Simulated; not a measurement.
Results of a calculation; reference values are marked as such.
These are the eigenvalues of the occupied orbitals of an atom or ion with whole-number occupations (eV). Level of theory: Dirac Kohn-Sham, BLYP, spin-unpolarised, spherical densities, finite nucleus; Fermi nuclear charge, rms radius of each element as measured or else 0.836 A^(1/3) + 0.57 fm (a radial shooting solver on a logarithmic mesh with Libxc functionals).

orbital  eigenvalue
1s1/2     -106765.5
2s1/2     -19690.48
2p1/2     -18982.52
2p3/2     -15732.23
3s1/2     -4908.644
3p1/2     -4583.513
3p3/2     -3841.406
3d3/2     -3314.076
3d5/2     -3160.936
4s1/2     -1218.618
4p1/2     -1073.020
4p3/2     -882.9013
4d3/2     -647.5253
4d5/2     -612.2764
4f5/2     -303.8050
4f7/2     -294.9281
5s1/2     -260.8015
5p1/2     -205.8847
5p3/2     -163.1862
5d3/2      -82.9051
5d5/2      -76.7297
6s1/2      -39.9547
6p1/2      -24.7361
6p3/2      -18.0284
7s1/2       -3.7312
6d3/2       -2.2278

Which element is it, and in what charge state? The configuration may be excited. Open shells, if any, fill j = l - 1/2 first.

Answer. Z = 89, actinium, charge 0: Ac in [Rn] 6d1 7s2. The list shows which subshells hold electrons but not how many an open one holds; the 1s level, -3923.6 hartree, gives Z - s = 88.6 by -(Z - s)^2/2, which with screening and relativity narrows Z to a few neighbours, and the depths of the outer levels then fix element, charge and occupations together.

The run behind this needed 0.21 s of wall time on one thread (processor not recorded).
